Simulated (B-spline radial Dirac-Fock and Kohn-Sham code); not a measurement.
Magnetic form factor of the 6d shell of Pa

System: the Pa atom, 1s2 2s2 2p6 3s2 3p6 3d10 4s2 4p6 4d10 4f14 5s2 5p6 5d10 5f2 6s2 6p6 6d3 (an excited configuration).

Model: Dirac-Fock densities. Program: a radial atomic solver. ⟨j_K⟩ is the integral of the 6d radial density with the spherical Bessel function j_K(4πsr), s = sin θ/λ.

```
s (Å⁻¹)     ⟨j0⟩     ⟨j2⟩     ⟨j4⟩
      0   1.0000   0.0000   0.0000
   0.05   0.7392   0.0960   0.0058
    0.1   0.3252   0.1984   0.0428
   0.15   0.0826   0.1937   0.0838
    0.2  -0.0095   0.1395   0.1004
   0.25  -0.0280   0.0833   0.0955
    0.3  -0.0195   0.0412   0.0795
   0.35  -0.0058   0.0149   0.0602
    0.4   0.0050   0.0012   0.0418
   0.45   0.0109  -0.0041   0.0266
    0.5   0.0127  -0.0044   0.0151
    0.6   0.0092   0.0003   0.0023
    0.7   0.0036   0.0048  -0.0013
    0.8  -0.0002   0.0063  -0.0005
    0.9  -0.0016   0.0055   0.0014
      1  -0.0014   0.0038   0.0030
    1.1  -0.0004   0.0020   0.0037
    1.2   0.0006   0.0007   0.0036
    1.4   0.0017  -0.0005   0.0024
    1.6   0.0017  -0.0002   0.0009
```

Radial moments of the shell: ⟨r²⟩ = 17.02, ⟨r⁴⟩ = 609.4, ⟨r⁶⟩ = 39990 in powers of bohr.

Values without a named source are computed, but for edge energies of neutral atoms, which are taken from tables.
